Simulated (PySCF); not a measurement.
Predicted microwave data (PBE0/pcSseg-1 in PySCF (dipole) on a GFN2-xTB geometry, gas phase) for one isomer of C5H13PS:

* Rotational constants: A = 2598, B = 1064, C = 896.0 MHz
* Dipole components: |μa| = 1.65 D, |μb| = 3.91 D, |μc| = 0.96 D
* Inertial defect: -105.61 u·Å²
* κ: -0.80

**Question.** Which structure is it? (One computed conformer of each.)
A. `[CH3:1][CH:2]([CH3:3])[CH2:4][P@@H:5]([CH3:6])=[S:7]` with C1–C2–C4–P5 -62°, C2–C4–P5–C6 -172°
B. `[CH2:1]=[P:2]([CH3:3])([CH3:4])[CH2:5][S:6][CH3:7]` with C1–P2–C5–S6 180°, P2–C5–S6–C7 180°
C. `[CH3:1][CH2:2][CH2:3][P:4]([CH3:5])([CH3:6])=[S:7]` with C1–C2–C3–P4 173°, C2–C3–P4–C5 72°
D. `[CH3:1][S:2][CH2:3][PH:4][CH:5]([CH3:6])[CH3:7]` with C1–S2–C3–P4 -171°, S2–C3–P4–C5 -49°, C3–P4–C5–C6 -75°

**Answer.** A. It is CC(C)C[P@@H](C)=S, an asymmetric top, point group C1. The candidates at the same level (rigid rotor, commonest isotopes):

| SMILES | A (MHz) | B (MHz) | C (MHz) | μa (D) | μb (D) | μc (D) | Δ (u·Å²) | point group | rotor |
| --- | --- | --- | --- | --- | --- | --- | --- | --- | --- |
| CCCP(C)(C)=S | 2276 | 1105 | 962.2 | 1.57 | 4.42 | 0.15 | -154.22 | C1 | asymmetric top |
| C=P(C)(C)CSC | 3319 | 905.7 | 900.6 | 2.94 | 0.34 | 0.00 | -149.14 | Cs | near-prolate asymmetric top |
| CSCPC(C)C | 3198 | 866.0 | 814.1 | 1.03 | 0.33 | 0.71 | -120.83 | C1 | near-prolate asymmetric top |
| CC(C)C[P@@H](C)=S | 2598 | 1064 | 896.0 | 1.65 | 3.91 | 0.96 | -105.61 | C1 | asymmetric top |

`CSCPC(C)C` has A 23 % too high; `C=P(C)(C)CSC` has A 28 % too high; `CCCP(C)(C)=S` has A 12 % too low. No structure here is proved a minimum.

Time and hardware: 4 timed runs behind this (PBE0/pcSseg-1 NMR shielding; inputs of 20 atoms) took 28 s to 2 min of wall time each, on one thread of AMD EPYC 7R43 or Arm Neoverse V1 (where recorded). Some hosts were shared, so the times are rough.
